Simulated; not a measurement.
Reactions of `FC(F)(F)C1=CC(C(F)(F)F)=[O+][Al-]([F])([F])[O]1`.

Computed with an electronic-structure code on PBE0-D4/def2-TZVP structures; ΔE is electronic, products minus reactants. CBS: MP2 limit from def2 TZ/QZ plus the TZ coupled-cluster correction, frozen cores. This one scheme is used for every species, atoms too. DFT in def2-TZVPP. Open shells (•) are unrestricted, without spin–orbit coupling. Spin–orbit coupling would lower the free atoms: a little for Al, C, F, O. For Ga outer-core shells are correlated without core-valence functions, so the limit isn't a true one: a few kJ/mol of doubt a bond, and 10 to 20 or more in all where bonds break to atoms. Scalar relativity is left out up to krypton. Each species was taken in one conformer, which may not be the lowest.

```csv
reaction,PBE-D4 (kcal/mol),PBE0-D4 (kcal/mol),CCSD(T)/CBS(def2) (kcal/mol)
`FC(F)(F)C1=CC(C(F)(F)F)=[O+][Al-]([F])([F])[O]1` → Al• + 5 C• + 8 F• + H• + 2 O•,2010.0,1928.6,1913.4
`FC(F)(F)C1=CC(C(F)(F)F)=[O+][Al-]([F])([F])[O]1` + `[OH][Ga]([F])[Cl]` → `FC(F)(F)C1=CC(C(F)(F)F)=[O+][Ga-]([F])([Cl])[O]1` + `[OH][Al]([F])[F]`,7.2,6.5,5.1
`FC(F)(F)C1=CC(C(F)(F)F)=[O+][Al-]([F])([F])[O]1` + H₂O → `[OH][Al-]1([F])[O]C(C(F)(F)F)=CC(C(F)(F)F)=[O+]1` + H–F,10.7,10.5,10.9
`FC(F)(F)C1=CC(C(F)(F)F)=[O+][Al-]([F])([F])[O]1` + `CB(O)F` → `C[B-]1(F)OC(C(F)(F)F)=CC(C(F)(F)F)=[O+]1` + `[OH][Al]([F])[F]`,30.3,31.7,30.6
`FC(F)(F)C1=CC(C(F)(F)F)=[O+][Al-]([F])([F])[O]1` + HCl → `FC(F)(F)C1=CC(C(F)(F)F)=[O+][Al-]([F])([Cl])[O]1` + H–F,5.1,4.4,5.5
```

Largest T1 diagnostic: 0.018, for Al•.

Wall times of runs on species here (2 to 20 atoms): PBE-D4/def2-TZVPP single point (11 runs), 0.2 to 8.5 s each on 2 to 11 threads, plus one NVIDIA H100 GPU for 5 of the runs; CCSD(T)/def2-TZVPP single point (11 runs), 0.25 s to 1.9 min each on 2 to 11 threads, plus one NVIDIA H100 GPU for 6 of the runs. The processor was AMD EPYC 7R13 (where recorded). Some hosts and some GPUs were shared, so the times are rough. The program was a development build.
